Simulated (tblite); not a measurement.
C8H11PSi.
Structure used (GFN2-xTB), in Å, numbered top down from 1:
```
atom  x, y, z in Å
Si1    1.7967   -1.5785    0.6635
C2     1.2124    0.2053    0.4004
C3     2.0039    1.2262    0.9006
P4     1.7196    2.9324    0.7932
C5     0.2375    2.9123   -0.1030
C6    -0.4181    1.7746   -0.5194
C7     0.0180    0.4761   -0.2794
C8    -0.7913   -0.6647   -0.7900
C9    -2.2881   -0.6158   -0.8477
C10   -1.6130   -1.5001    0.1540
H11    1.8065   -2.3019   -0.6102
H12    0.9217   -2.2571    1.6204
H13    3.1613   -1.5270    1.1928
H14    2.9139    0.9471    1.4198
H15   -0.1944    3.8736   -0.3543
H16   -1.3341    1.9000   -1.0838
H17   -0.3000   -1.2062   -1.5922
H18   -2.7926    0.2622   -0.4737
H19   -2.7833   -1.0723   -1.6918
H20   -1.6374   -2.5694    0.0103
H21   -1.6482   -1.1999    1.1903
```

Method: GFN2-xTB as coded in tblite; computed harmonic values from a numerical Hessian at the method's own geometry, unscaled. Against measured fundamentals such values can be off by several per cent, at times by over 20. Modes of hydrogen on silicon can be 10 to 20 % off. One conformer, not necessarily the lowest.

Harmonic wavenumbers (cm⁻¹): 46.3, 75.7, 111.4, 149.5, 161.5, 228.7, 240.3, 344.3, 348.0, 374.6, 447.6, 467.2, 536.2, 563.1, 620.9, 640.0, 680.0, 774.1, 778.5, 791.7, 804.5, 811.1, 831.6, 838.5, 861.5, 896.1, 914.2, 954.7, 984.5, 1033.8, 1060.8, 1069.3, 1081.5, 1094.6, 1157.5, 1185.0, 1217.3, 1244.0, 1270.0, 1323.5, 1362.8, 1407.6, 1439.3, 1466.2, 1489.4, 1538.8, 2245.4, 2253.2, 2260.7, 3010.9, 3023.0, 3032.7, 3045.7, 3085.6, 3089.3, 3090.7, 3108.0.

A = 1410, B = 809.0, C = 536.8 MHz; mass 166.037 u (most abundant isotopes); point group C1, symmetry number 1.

Problem. What is the zero-point energy?

Solution. Half the sum of the wavenumbers: 34481 cm⁻¹ = 412.49 kJ/mol.

Problem. What is S at 298.15 K and 1 bar for an ideal gas of classical rigid rotors and harmonic oscillators?

Solution. Translation 172.61, rotation 128.20, vibration 129.97: S = 430.8 J/(mol K).

Problem. And Cp and H(298.15 K) − H(0)?

Solution. Cp = 183.12 J/(mol K), of which vibrations give 149.86 (their classical limit is 57 R = 473.9); H(298.15 K) − H(0) = 31.07 kJ/mol without the zero-point energy, 21.15 from vibrations.

Problem. How do the functions run with temperature in this model?

Solution. 
```json
{"T (K)": "150", "S (J/(mol K))": "336.2", "Cp (J/(mol K))": "102.9", "H − H(0) (kJ/mol)": "10.00", "G − H(0) (kJ/mol)": "-40.44", "ln q(vib)": "2.99"}
{"T (K)": "250", "S (J/(mol K))": "401.0", "Cp (J/(mol K))": "156.2", "H − H(0) (kJ/mol)": "22.90", "G − H(0) (kJ/mol)": "-77.34", "ln q(vib)": "5.73"}
{"T (K)": "400", "S (J/(mol K))": "492.1", "Cp (J/(mol K))": "235.3", "H − H(0) (kJ/mol)": "52.45", "G − H(0) (kJ/mol)": "-144.39", "ln q(vib)": "10.06"}
{"T (K)": "600", "S (J/(mol K))": "602.9", "Cp (J/(mol K))": "310.8", "H − H(0) (kJ/mol)": "107.63", "G − H(0) (kJ/mol)": "-254.13", "ln q(vib)": "15.96"}
{"T (K)": "900", "S (J/(mol K))": "743.1", "Cp (J/(mol K))": "378.5", "H − H(0) (kJ/mol)": "212.00", "G − H(0) (kJ/mol)": "-456.76", "ln q(vib)": "24.44"}
```

q(vib) and H(0) count from the zero-point level.

Problem. Blend soft modes into free rotors: weight 1/[1 + (100 cm⁻¹/ν̃)⁴] for the oscillator and the rest for a rotor with moment μB/(μ + B), μ = h/(8π²ν), B = 10⁻⁴⁴ kg m². What vibrational entropy results?

Solution. 120.88 J/(mol K) in place of 129.97, which changes −T·S at 298.15 K by +2.71 kJ/mol.

Hindered rotation and anharmonicity are outside this model. Other conformers, if any are populated, would add a mixing term that is left out. The structure is chiral; the term R ln 2 for an equal mix with its mirror image is left out.

The GFN2-xTB harmonic vibrations run behind this (21 atoms in its input) needed 0.93 s (wall time) on one thread of Arm Neoverse V2, with a peak memory of 0.18 GiB. The host was shared with other jobs.
